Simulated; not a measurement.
Reaction (formal exchange of groups at a Zn–Cl bond): `C[N](C)[Zn][Cl]` + CH₄ → `[CH3][Zn][N](C)C` + HCl

Gas-phase electronic energies from the program, PBE0-D4/def2-TZVP geometries. CBS: MP2 limit from def2 TZ/QZ plus the TZ coupled-cluster correction, frozen cores. This one scheme is used for every species. DFT in def2-TZVPP. B3LYP here is the variant with VWN-RPA as its local correlation; programs differ in this. Scalar relativity is left out up to krypton. Each species was taken in one conformer, which may not be the lowest.

CCSD(T)/CBS gives +36.6 kcal/mol.

(1) Another level gave +36.0 kcal/mol. Which?
A. BHLYP/def2-TZVPP
B. B3LYP-D4/def2-TZVPP
C. CCSD(T)/def2-TZVPP
D. r2SCAN0-D4/def2-TZVPP

Largest T1 diagnostic among the species: 0.014.

Results:

(1) B. B3LYP-D4 36.0, CCSD(T)/def2-TZVPP 35.0, r2SCAN0-D4 37.5, BHLYP 39.2 kcal/mol.

From BLYP to BHLYP (50 % exact exchange), in def2-TZVPP and without D4, ΔE moves by +4.8 kcal/mol. Leaving LDA and LC-ωPBE aside and taking each functional with its dispersion term where it has one, the values, not all of them listed here, spread over 6.0 kcal/mol, from revPBE-D4 to BHLYP-D4. LDA lies −2.0 kcal/mol from PBE without D4.

Wall-clock times of runs on species here: PBE0-D4/def2-TZVP vibrational analysis (4 runs), 1.5 s to 2.3 min each. They ran on 2 to 8 threads of Arm Neoverse V2 (where recorded), plus one NVIDIA H100 GPU for one of the runs. Some shared hosts and GPUs; development build.
